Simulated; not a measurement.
## Energy profile

The step: C₃H₉B ([CH3][B]([CH3])[CH3]) + H₂S → C₂H₇BS ([CH3][B]([CH3])[SH]) + CH₄; bonds formed: B1–S6, C2–H5; bonds broken: B1–C2, H5–S6 (atoms numbered as in the saddle structure below).

```
16
angstrom
B -0.0588 -0.1994 -0.0459
C -0.0832 1.5527 0.0509
C -1.4719 -0.7587 0.4152
C 1.2897 -0.7405 0.5879
H -0.0719 0.7159 -1.1253
S -0.0247 -0.5546 -2.1177
H -0.9606 2.0885 -0.3208
H -0.1422 1.5545 1.1421
H 0.8275 2.0861 -0.2317
H -1.6466 -0.5133 1.4691
H -1.5114 -1.8478 0.3247
H -2.3158 -0.3518 -0.1512
H 2.1906 -0.2770 0.1735
H 1.3016 -0.5515 1.6680
H 1.3808 -1.8215 0.4485
H 1.2970 -0.3816 -2.2873
```

Electronic energies by CCSD(T) at an estimated basis limit (MP2 extrapolated from triple and quadruple zeta, plus CCSD(T) − MP2 in triple zeta), on PBE0-D4/def2-TZVP structures; C3H11BS, closed shell; no counterpoise correction. Program: an electronic-structure code. Basis: def2-TZVPP and def2-QZVPP. Cores are frozen in the correlated methods. Extrapolation: Hartree–Fock as exp(−7.88 √X), correlation as X^−2.97.

(1) Give the profile in kJ/mol, counted from the separated reactants. (To be estimated.)

No T1 diagnostic of these runs exceeds 0.012.

Answers

(1) By the calculation:
```
                                                                                                                                            point  kJ/mol
separated: C3H9B (linked as [CH3][B]([CH3])[CH3]; B1, C2, C3, C4, H7, H8, H9, H10, H11, H12, H13, H14, H15; singlet) + H2S (H5, S6, H16; singlet)     0.0
                                                                                                                                  start structure   -11.3
                                                                                                                                           saddle    86.9
                                                                                                                                    end structure  -102.0
separated: C2H7BS (linked as [CH3][B]([CH3])[SH]; B1, C3, C4, S6, H10, H11, H12, H13, H14, H15, H16; singlet) + CH4 (C2, H5, H7, H8, H9; singlet)   -96.3
```

For scale, one of the runs: CCSD(T)/def2-TZVPP, 320 basis functions, launched by `dft run in.yaml --threads 8 --pin off --events-out ev --progress --plain --max-ram 19148MiB`. The run took 3.6 min on 8 CPU threads of an Arm Neoverse V2 (shared host), with 13 GiB of host memory at its peak.
